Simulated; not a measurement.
Results of a calculation; reference values are marked as such.
Am XLIV, configuration [Kr] 4d10 4f6 (the NIST ground configuration).

Level of theory: Dirac Kohn-Sham, PBE, spin-unpolarised, spherical densities, finite nucleus; open shells are shared between the two j in proportion to 2j + 1; Fermi nuclear charge, rms radius 5.9048 fm (a radial shooting solver on a logarithmic mesh with Libxc functionals).

Energy parts (eV):
part                       energy
total                  -799483.51
kinetic                1001641.27
electron-nucleus      -1985460.28
Hartree                 196158.44
exchange-correlation    -11822.93

Orbitals (lengths in bohr, moments of r in powers of bohr):
| orbital | occ. | eigenvalue (eV) | <1/r> |
|---|---|---|---|
| 1s1/2 | 2 | -126877.6 | 129.8 |
| 2s1/2 | 2 | -25438.11 | 33.07 |
| 2p1/2 | 2 | -24649.53 | 33.08 |
| 2p3/2 | 4 | -20153.17 | 23.66 |
| 3s1/2 | 2 | -7791.143 | 12.05 |
| 3p1/2 | 2 | -7428.402 | 11.96 |
| 3p3/2 | 4 | -6373.434 | 9.476 |
| 3d3/2 | 4 | -5799.251 | 9.367 |
| 3d5/2 | 6 | -5588.572 | 8.882 |
| 4s1/2 | 2 | -3189.637 | 5.401 |
| 4p1/2 | 2 | -3023.908 | 5.310 |
| 4p3/2 | 4 | -2712.689 | 4.464 |
| 4d3/2 | 4 | -2451.163 | 4.323 |
| 4d5/2 | 6 | -2391.087 | 4.156 |
| 4f5/2 | 2.57143 | -2063.019 | 3.959 |
| 4f7/2 | 3.42857 | -2045.221 | 3.898 |
| 5s1/2 | 0 | -1698.936 | 2.869 |
| 5p1/2 | 0 | -1622.129 | 2.808 |
| 5p3/2 | 0 | -1503.497 | 2.481 |

The highest occupied level is 4f7/2 at -2045.2 eV. For comparison, the ionisation energy in NIST's Atomic Spectra Database is 2070 eV (theoretical). In exact Kohn-Sham theory the highest level is minus the ionisation energy; the functional's error, spin-orbit coupling or QED terms that a run lacks, the filling of open shells and the uncertainty of a tabulated value can all part the two.

Beside tabulated values, note that spin-unpolarised runs miss the spin-polarisation part of the exchange energy of open shells.

Time and hardware: the calculation behind this took 0.14 s of wall time on one thread (processor not recorded).
